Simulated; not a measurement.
Saddle point of C3H5BF2, closed shell (CH₃BF₂ ([CH3][B]([F])[F]) + C₂H₂ (C#C) → C₃H₅BF₂ ([CH3][CH][CH][B]([F])[F]); bonds formed: B1–C5, C2–C6; bonds broken: B1–C2), PBE0-D4/def2-TZVP structure:

B1  (-0.433, -0.578, -0.400)
C2  (0.922, 0.477, -0.631)
F3  (-1.357, -0.219, -1.356)
F4  (0.061, -1.858, -0.521)
C5  (-1.126, -0.403, 1.122)
C6  (-0.191, 0.416, 1.141)
H7  (1.032, 0.059, -1.640)
H8  (1.842, 0.273, -0.087)
H9  (0.741, 1.545, -0.735)
H10  (-1.960, -0.886, 1.591)
H11  (0.468, 1.176, 1.515)
(Å)

Energies are electronic, without zero-point energy. Barriers and step energies count from the start structure reached by relaxing down the imaginary mode; all methods use the PBE0-D4 structures, on which another method's saddle can fall below an end. Program: an electronic-structure code. Basis: def2-TZVPP, with def2-QZVPP for the basis limit. Cores are frozen in the correlated methods. B3LYP uses VWN-RPA correlation. Extrapolation: Hartree–Fock as exp(−7.88 √X), correlation as X^−2.97.

```
      method  barrier (kcal/mol)  step energy (kcal/mol)
       SPW92               21.72                  -49.56
      PBE-D4               31.57                  -42.16
     BLYP-D4               40.39                  -36.89
   r2SCAN-D4               34.66                  -41.34
      B97M-V               38.12                  -40.94
     PBE0-D4               34.14                  -43.87
    B3LYP-D4                   ?                  -38.85
  r2SCAN0-D4                   ?                  -42.82
    BHLYP-D4               45.18                  -40.64
CAM-B3LYP-D4                   ?                  -39.56
     wB97X-V               39.02                  -40.46
     wB97M-V               39.13                  -38.07
      B2PLYP               43.67                  -36.88
    PBE-QIDH               37.94                  -42.04
  RPA on PBE               41.67                  -36.41
          HF               59.01                  -36.00
         MP2               42.76                  -35.83
        CCSD               45.73                  -36.65
     CCSD(T)               42.97                  -36.68
```

Question: Fill in the withheld barriers. (To be estimated.)

Answer: The calculation gives: r2SCAN0-D4 36.27; B3LYP-D4 41.76; CAM-B3LYP-D4 42.02 kcal/mol. Each is the energy of the saddle less that of the start structure, by the same method.

For comparison, the barrier by CCSD(T) at an estimated basis limit (MP2 extrapolated from triple and quadruple zeta, plus CCSD(T) − MP2 in triple zeta) is 43.02 kcal/mol.

T1 diagnostic: at most 0.016. The start structure is not quite a true minimum (one mode of 27i cm⁻¹).

Labels in which every atom is bracketed show which atoms are joined, not bond orders.

For scale, one of the runs: CCSD(T)/def2-TZVPP, 256 basis functions, launched by `dft run in.yaml --threads 8 --pin off --events-out ev --progress --plain --max-ram 19148MiB`. Time: 78 s of wall clock on 8 CPU threads of an Intel Xeon Platinum 8259CL; the host was shared. Peak host memory: 6.5 GiB.
